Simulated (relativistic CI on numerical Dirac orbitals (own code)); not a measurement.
Inner-shell lines of Bi⁶⁹⁺

These numbers are calculated, not measured: Dirac-Coulomb-Breit CI, KLI orbitals optimised for each configuration, model QED (radiative potential, 1s self-energy scaled to tabulated hydrogen-like ionisation energies), valence Slater integrals scaled by 0.9 (own radial code, finite nucleus).

CI space (outside the closed core 1s2 2p6): 2s²3s²3p², 2s3s²3p³, 2s3s²3p²4p, 2s3s3p³4p, 2s²3s3p³, 2s3s3p⁴. Levels of other configurations are missing.

The table holds the strongest lines. The upper levels have an inner-shell vacancy. Auger decay, open to those above the ionisation limit, is not computed, and radiative decays to configurations outside the model are missing too. Absolute energies can be off by a few tenths of a per cent, and at this charge the scaling can make term splittings too narrow, so close lines can change order. LS names give the leading component, which can be well under half, for lower levels too. Brackets number the levels in order of energy.

```csv
λ (Å),Upper,Lower,A (s⁻¹),gA (s⁻¹)
0.921932,2s3s²3p³ ³P°2 [16],2s²3s²3p² ¹D2 [3],4.94e+14,2.47e+15
0.921709,2s3s²3p³ ³S°1 [19],2s²3s²3p² ³P2 [6],6.81e+14,2.04e+15
0.92168,2s3s3p⁴ ³D3 [34],2s²3s3p³ ³P°2 [14],6.46e+14,4.52e+15
0.921469,2s3s²3p³ ¹P°1 [17],2s²3s²3p² ¹D2 [3],8.52e+14,2.55e+15
0.921414,2s3s²3p³ ³D°3 [20],2s²3s²3p² ³P2 [6],6.58e+14,4.60e+15
0.921314,2s3s3p⁴ ⁵P3 [24],2s²3s3p³ ⁵S°2 [8],5.33e+14,3.73e+15
0.921252,2s3s²3p³ ³P°2 [16],2s²3s²3p² ³P1 [2],4.96e+14,2.48e+15
0.88075,2s3s3p⁴ ³D1 [27],2s²3s3p³ ³D°1 [5],1.04e+15,3.13e+15
0.880587,2s3s²3p³ ¹P°1 [17],2s²3s²3p² ³P0 [1],7.98e+14,2.39e+15
0.880371,2s3s3p⁴ ³P2 [25],2s²3s3p³ ³P°2 [4],1.04e+15,5.18e+15
0.880189,2s3s²3p³ ³S°1 [19],2s²3s²3p² ³P1 [2],9.92e+14,2.98e+15
0.880102,2s3s3p⁴ ³D3 [34],2s²3s3p³ ³D°3 [9],5.66e+14,3.96e+15
0.880051,2s3s²3p³ ¹D°2 [21],2s²3s²3p² ¹D2 [3],1.02e+15,5.12e+15
0.879429,2s3s²3p³ ³P°2 [30],2s²3s²3p² ³P2 [6],6.18e+14,3.09e+15
0.879028,2s3s²3p³ ¹P°1 [31],2s²3s²3p² ³P2 [6],9.91e+14,2.97e+15
0.878875,2s3s3p⁴ ³D2 [35],2s²3s3p³ ³D°3 [9],8.36e+14,4.18e+15
0.706832,2s3s²3p²4p ³D°3 [50],2s²3s²3p² ¹D2 [3],2.49e+14,1.74e+15
0.706026,2s3s²3p²4p ³D°3 [91],2s²3s²3p² ³P2 [6],2.57e+14,1.80e+15
0.696463,2s3s²3p²4p ¹F°3 [70],2s²3s²3p² ¹D2 [3],3.51e+14,2.45e+15
0.695976,2s3s²3p²4p ³D°3 [122],2s²3s²3p² ³P2 [6],2.51e+14,1.75e+15
```

Time and hardware: the calculation behind this took 1.2 s on one thread (processor not recorded).
